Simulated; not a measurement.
`C[SiH](F)[SiH2]Cl` + CH₃NH₂ → `CN[SiH](C)F` + `[SiH3]Cl` at 500 K and 1 bar (cleavage of the Si–Si bond).

Computed with an electronic-structure code on PBE0-D4/def2-TZVP structures; ΔE is electronic, products minus reactants. CCSD(T)/CBS is the MP2 limit (def2-TZVPP, def2-QZVPP) plus CCSD(T) − MP2 in def2-TZVPP, frozen cores. This one scheme is used for every species. One conformer a species, not always the lowest.

```csv
species,CCSD(T)/CBS energy (Eh),H − E (kJ/mol),S (J/(mol·K))
`C[SiH](F)[SiH2]Cl`,-1179.51385,230.7,457.8
CH₃NH₂,-95.75281,191.8,270.3
`CN[SiH](C)F`,-524.60225,322.9,429.2
`[SiH3]Cl`,-750.69636,92.2,281.7
```

H − E and S are ideal-gas, rigid-rotor, harmonic terms from PBE0-D4/def2-TZVP, for one conformer and one mirror image of each species. 1 Eh = 2625.50 kJ/mol, R = 8.31446 J/(mol·K).

Task: By hand: ΔE, ΔH, ΔS and ΔG.

Result: ΔE = (-524.60225) + (-750.69636) − (-1179.51385) − (-95.75281) = -0.03195 Eh = -83.9 kJ/mol. Δ(H − E) = 322.9 + 92.2 − 230.7 − 191.8 = -7.4, so ΔH = -91.3 kJ/mol. ΔS = 429.2 + 281.7 − 457.8 − 270.3 = -17.2 J/(mol·K). ΔG = -91.3 − 500 × (-17.2)/1000 = -82.7 kJ/mol.

Task: By hand: the equilibrium constant, and the temperature at which ΔG would vanish if ΔH and ΔS stayed fixed.

Result: log₁₀ K = −ΔG/(RT ln 10) = 8.6. ΔG = 0 at ΔH/ΔS = 5308 K, far beyond where these terms or the molecules hold.

ΔH outweighs TΔS. A doubt of 5 kJ/mol in ΔE shifts log₁₀ K by 0.5 here. Other conformers and mirror images would add mixing entropy, several J/(mol·K) or more a flexible species. Modes under 60 cm⁻¹, often nearly free rotors, make the harmonic entropy too high. These are equilibria of isolated gas molecules and say nothing of rates. Largest T1 diagnostic: 0.011 (customary marks: 0.02 for closed shells, 0.045 for open ones).

Wall times of runs on species here (5 to 13 atoms): PBE0-D4/def2-TZVPP single point (4 runs), 1.1 to 3.6 s each on 2 to 4 threads; MP2/def2-QZVPP single point (3 runs), 4.9 to 46 s each on 2 to 4 threads; CCSD(T)/def2-QZVPP single point, 24 s on 2 threads; PBE0-D4/def2-TZVP vibrational analysis (4 runs), 13 s to 3.5 min each on 2 to 4 threads. They ran on Arm Neoverse V1 or Intel Xeon at 2.8 GHz (where recorded). Some hosts were shared, so the times are rough. The program was a development build.
